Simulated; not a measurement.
Reaction (formal exchange of groups at the Si–O bond): `CO[SiH](C#N)OC` + `CCC=O` → `CO[SiH2]C#N` + `CCC(=O)OC`

Isolated molecules relaxed with PBE0-D4/def2-TZVP; ΔE leaves out vibrations. CBS: MP2 limit from def2 TZ/QZ plus the TZ coupled-cluster correction, frozen cores. Functionals use def2-TZVPP. B3LYP here is the variant with VWN-RPA as its local correlation; programs differ in this. Each species was taken in one conformer, which may not be the lowest.

| species | B3LYP energy (Eh) |
| --- | --- |
| `CO[SiH](C#N)OC` | -613.45989 |
| `CCC=O` | -193.22825 |
| `CO[SiH2]C#N` | -498.83102 |
| `CCC(=O)OC` | -307.83589 |

Task: Work out ΔE.

Result: ΔE = (-498.83102) + (-307.83589) − (-613.45989) − (-193.22825) = 0.02123 Eh = +13.3 kcal/mol. CCSD(T)/CBS gives +14.5 kcal/mol.

Largest T1 diagnostic among the species: 0.013.

In def2-TZVPP, CCSD(T) changes the Hartree–Fock value by −1.8 kcal/mol (the triples alone add −0.8 kcal/mol) and MP2 changes it by −1.3 kcal/mol. From PBE to PBE0 (25 % exact exchange), in def2-TZVPP and without D4, ΔE moves by +1.1 kcal/mol.

Wall times of runs on species here: PBE0-D4/def2-TZVP vibrational analysis (3 runs), 49 s to 3.2 min each. They ran on 2 to 4 threads of Arm Neoverse N1 or Arm Neoverse V2 (where recorded), plus one NVIDIA H100 GPU for one of the runs. Some shared hosts and GPUs; development build.
